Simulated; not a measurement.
Ideal-gas functions of `[SeH]C1N[SiH2]1` at 800 K and 1 bar, from a frequency run at PBE0-D4/def2-TZVP.

Molar mass 138.1 g/mol, point group C1 (symmetry number 1), electronic degeneracy 1, moments of inertia 44.502, 302.968, 326.22 u Å². Harmonic wavenumbers (cm⁻¹, unscaled): 157, 205, 307, 415, 463, 616, 660, 689, 723, 772, 839, 940, 985, 1082, 1130, 1282, 2251, 2280, 2406, 3120, 3620.

Use S(trans) = R[1.5 ln M + 2.5 ln T − 1.1517]; rotational temperatures θ = 24.2544 K / I; S(rot) = R[ln(√π/σ · √(T³/θAθBθC)) + 1.5]; for each mode x = 1.438777 ν̃/T, S = R[x/(eˣ − 1) − ln(1 − e⁻ˣ)] and H = RT x/(eˣ − 1); 1 cm⁻¹ = 0.0119627 kJ/mol; R = 8.31446 J/(mol·K).

Q: By hand: the entropy, in J/(mol·K).

A: Translation 190.8. Rotation: θ = 0.545, 0.0801, 0.0743 K, giving 124.4. Vibration, mode by mode: 18.86, 16.66, 13.36, 10.94, 10.07, 7.88, 7.36, 7.04, 6.69, 6.22, 5.64, 4.87, 4.57, 3.98, 3.72, 3.00, 0.74, 0.71, 0.59, 0.20, 0.09, in all 133.2. Electronic 0.0. Sum 448.4 J/(mol·K).

Q: By hand: H − E and G − E in kJ/mol, counted from the electronic energy.

A: Zero-point energy ½ × 24942 × 0.0119627 = 149.2; thermal vibration 57.0; translation, rotation and pV give 4 RT = 26.6. H − E = 232.8 kJ/mol, and G − E = 232.8 − 800 × 448.4/1000 = -125.9 kJ/mol.

Vibration gives 30 % of the entropy. The sum counts one conformer and one mirror image; others add a mixing term.

Wall-clock times of runs on this molecule (9 atoms): PBE0-D4/def2-TZVP relaxation, 34 s; PBE0-D4/def2-TZVP vibrational analysis, 1.9 min. They ran on 4 threads of Arm Neoverse V2. The hosts were shared with other jobs. The program was a development build.
